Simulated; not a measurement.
`[CH3][AlH][NH][AlH2]` + `FCS` → `CSCF` + `[AlH2][NH][AlH2]`  (substitution at a C–Al bond)

Calculated with an electronic-structure code (gas phase, PBE0-D4/def2-TZVP geometries, no zero-point term in ΔE). CCSD(T)/CBS is the MP2 limit (def2-TZVPP, def2-QZVPP) plus CCSD(T) − MP2 in def2-TZVPP, frozen cores. DFT in def2-TZVPP. One conformer a species, not always the lowest.

Question: Is it downhill or uphill in electronic energy at CCSD(T)/CBS, and by how much? (An estimate is asked.)

Answer: the program gave: Uphill: ΔE = +11.0 kcal/mol.

Question: What do these levels give: ωB97X-V, r2SCAN0, LC-ωPBE, MP2/def2-TZVPP, CCSD(T)/def2-TZVPP, MP2/CBS(def2)? (Estimate.)

Answer: the program gave: ωB97X-V 10.2, r2SCAN0 11.4, LC-ωPBE 11.1, MP2/def2-TZVPP 11.1, CCSD(T)/def2-TZVPP 11.2, MP2/CBS(def2) 10.9 kcal/mol.

Largest T1 diagnostic among the species: 0.012.

Leaving LDA and LC-ωPBE aside and taking each functional with its dispersion term where it has one, the values, not all of them listed here, spread over 1.8 kcal/mol, from B97M-V to r2SCANh-D4. In def2-TZVPP, CCSD(T) changes the Hartree–Fock value by +1.6 kcal/mol (the triples alone add −0.1 kcal/mol) and MP2 changes it by +1.5 kcal/mol.

Wall times of runs on species here (6 to 11 atoms): LC-wPBE/def2-TZVPP single point (4 runs), 1.4 to 4.3 s each; PBE0-D4/def2-TZVP vibrational analysis (4 runs), 38 s to 3.6 min each. They ran on 2 threads of Arm Neoverse V1 or Intel Xeon at 2.8 GHz. The hosts were shared with other jobs. The program was a development build.
